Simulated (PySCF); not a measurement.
PySCF was given this input:
```python
from pyscf import gto, scf

mol = gto.M(
    atom='''
Se   -0.00000000   -0.00000000   -0.03928507
H     0.00000000    0.00000000    1.33569224
''',
    basis='6-311g**',
    charge=-1,
    verbose=4,
)

mf = scf.RHF(mol)
mf = mf.density_fit(auxbasis='def2-universal-jkfit')
mf.kernel()
mf.analyze()
```

**Question.** What does this run give for the HOMO-LUMO gap, nuclear repulsion energy, total energy, number of basis functions, HOMO energy?

**Answer.** 
| Quantity | Result |
|---|---|
| HOMO-LUMO gap | 11.92 eV |
| nuclear repulsion energy | 13.0853 Eh |
| total energy | -2400.400834 Ha |
| number of basis functions | 50 |
| HOMO energy | -2.02 eV |

The LUMO of this anion is unbound (positive energy), and 6-311G** has no diffuse functions, so the gap is set largely by the basis and would shrink with diffuse functions.
